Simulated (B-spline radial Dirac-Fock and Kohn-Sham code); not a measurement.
**Core and valence levels of Pa³³⁺**

System: the Pa³³⁺ ion, 1s2 2s2 2p6 3s2 3p6 3d10 4s2 4p6 4d10 4f12; nuclear rms radius 5.6995 fm (A = 231).

Level of theory: relaxed Dirac-Fock hole states (ΔSCF) with Breit and QED corrections and a finite nucleus; an atomic code on a B-spline grid. Correlation and solid-state effects are left out. Energies are counted from the vacuum level.

All terms are in eV, carry their sign (relaxation lowers the binding energy) and add up to the binding energy; ⟨r⟩ is the mean radius of the orbital in the initial state.

```csv
subshell,−ε (Koopmans),relaxation,Breit,QED,binding energy,⟨r⟩ (bohr)
1s,114483.8,-84.53,-461.31,-246.33,113691.6,0.014
2s,22334.1,-44.11,-57.29,-40.53,22192.2,0.057
2p1/2,21542.3,-49.63,-94.62,-3.01,21395.1,0.047
2p3/2,17909.4,-43.99,-51.20,-5.28,17808.9,0.057
3s,6461.6,-19.08,-11.74,-9.63,6421.2,0.149
3p1/2,6103.7,-20.48,-19.54,-1.04,6062.6,0.140
3p3/2,5256.6,-17.67,-10.04,-1.46,5227.4,0.158
3d3/2,4692.6,-20.91,-8.88,0.60,4663.4,0.137
3d5/2,4520.8,-19.95,-6.02,0.17,4495.0,0.142
4s,2393.9,-4.10,-3.16,-2.67,2384.0,0.321
4p1/2,2231.7,-4.26,-5.10,-0.27,2222.0,0.319
4p3/2,2000.2,-3.29,-2.48,-0.40,1994.1,0.351
4d3/2,1740.0,-3.59,-1.96,0.14,1734.6,0.345
4d5/2,1696.0,-3.28,-1.24,0.03,1691.5,0.354
4f,1355.1,-3.89,-0.33,0.10,1351.0,0.340
```

For the deepest level, K (1s), the Breit terms make up -0.406 % of the binding energy, QED -0.217 % and orbital relaxation -0.074 %.

Spin-orbit splittings: 2p 3586.1 eV, 3p 835.2 eV, 3d 168.5 eV, 4p 228.0 eV, 4d 43.14 eV.

Going to the tabulated ground configuration of the next ion removes an electron from N6,7 (4f), computed at 1351.0 eV. NIST lists 1300 ± 60 eV as the ionisation energy of this species (theoretical), -50.99 eV from the computed value, within the stated uncertainty.
